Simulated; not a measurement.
`C[SiH](N)[SeH]`. The species carries charge 0 and has multiplicity 1. Geometry: relaxed with PBE0-D4/def2-TZVP. It is one conformer, not always the lowest.

```xyz
11

C    -0.129    1.484   -0.223
Si    0.114   -0.283    0.307
N     0.840   -1.125   -0.993
Se   -1.844   -1.397    0.716
H    -0.752    1.537   -1.119
H     0.831    1.963   -0.436
H    -0.620    2.052    0.569
H     0.855   -0.310    1.601
H     1.459   -0.656   -1.634
H     1.016   -2.115   -0.948
H    -1.768   -1.149    2.161
```

(1) What is the dipole moment at r2SCAN/def2-TZVPP? (Estimate.)

(2) And with PBE, B3LYP, ωB97M-V? (Best estimate.)

(3) Give the Mulliken charges with r2SCAN, ωB97M-V, B3LYP in def2-TZVPP. (Best estimate.)

Answers

(1) The program gave: 2.07 D, with components (1.83, 0.73, -0.62) D in this frame, pointing from negative to positive charge.

(2) The program gave: PBE 1.99 D, B3LYP 2.04 D, ωB97M-V 2.08 D.

(3) The program gave:
| atom | r2SCAN | ωB97M-V | B3LYP |
| --- | --- | --- | --- |
| C1 | -0.29 | -0.44 | -0.37 |
| Si2 | 0.50 | 0.43 | 0.48 |
| N3 | -0.46 | -0.37 | -0.40 |
| Se4 | -0.24 | -0.23 | -0.22 |
| H5 | 0.08 | 0.13 | 0.11 |
| H6 | 0.07 | 0.12 | 0.10 |
| H7 | 0.07 | 0.12 | 0.10 |
| H8 | -0.12 | -0.06 | -0.11 |
| H9 | 0.15 | 0.11 | 0.13 |
| H10 | 0.16 | 0.12 | 0.14 |
| H11 | 0.06 | 0.07 | 0.05 |

B3LYP here is the variant with VWN-RPA as its local correlation; programs differ in this.

Wall-clock times of runs on this molecule (11 atoms): PBE0-D4/def2-TZVPP single point, 3.1 s; wB97M-V/def2-TZVPP single point, 11 s; PBE0-D4/def2-TZVP relaxation, 32 s. They ran on 4 threads of Arm Neoverse V2. The hosts were shared, so the times are rough. The program was a development build.
